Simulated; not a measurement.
`[CH3][GeH]([CH3])[CH3]` + `[SH][GeH]` → `C[S][GeH]` + `[CH3][GeH2][CH3]` at 500 K and 1 bar (substitution at a C–Ge bond).

Gas-phase electronic energies from the program, PBE0-D4/def2-TZVP geometries. CCSD(T)/CBS adds triple-zeta CCSD(T) − MP2 to the extrapolated MP2 energy (def2 sets, frozen cores). For Ge outer-core shells are correlated without core-valence functions, which leaves a few kJ/mol of doubt a bond. Scalar relativity is left out up to krypton.

```csv
species,CCSD(T)/CBS energy (Eh),H − E (kJ/mol),S (J/(mol·K))
`[CH3][GeH]([CH3])[CH3]`,-2196.31324,361.7,425.4
`[SH][GeH]`,-2475.08182,64.8,299.8
`C[S][GeH]`,-2514.34332,152.6,352.9
`[CH3][GeH2][CH3]`,-2157.04003,274.5,372.1
```

H − E and S are ideal-gas, rigid-rotor, harmonic terms from PBE0-D4/def2-TZVP. 1 Eh = 2625.50 kJ/mol, R = 8.31446 J/(mol·K).

Task: By hand: ΔE, ΔH, ΔS and ΔG.

Result: ΔE = (-2514.34332) + (-2157.04003) − (-2196.31324) − (-2475.08182) = 0.01171 Eh = 30.7 kJ/mol. Δ(H − E) = 152.6 + 274.5 − 361.7 − 64.8 = 0.6, so ΔH = 31.3 kJ/mol. ΔS = 352.9 + 372.1 − 425.4 − 299.8 = -0.2 J/(mol·K). ΔG = 31.3 − 500 × (-0.2)/1000 = 31.4 kJ/mol.

Task: By hand: the equilibrium constant, and the temperature at which ΔG would vanish if ΔH and ΔS stayed fixed.

Result: log₁₀ K = −ΔG/(RT ln 10) = -3.3. ΔH and −TΔS have one sign here, so there is no such temperature. One of them is within its doubt of zero, so this could turn.

The number of gas molecules stays the same, so ΔS is small and ΔH decides. A doubt of 5 kJ/mol in ΔE shifts log₁₀ K by 0.5 here. These are equilibria of isolated gas molecules and say nothing of rates. Largest T1 diagnostic: 0.015 (customary marks: 0.02 for closed shells, 0.045 for open ones).

Wall-clock times of runs on species here (4 to 14 atoms): PBE0-D4/def2-TZVP relaxation (4 runs), 8.5 to 19 s each; PBE0-D4/def2-TZVP vibrational analysis (4 runs), 21 s to 4.2 min each. They ran on 2 to 4 threads of Arm Neoverse V2 or Intel Xeon Platinum 8488C (where recorded). Some hosts were shared, so the times are rough. The program was a development build.
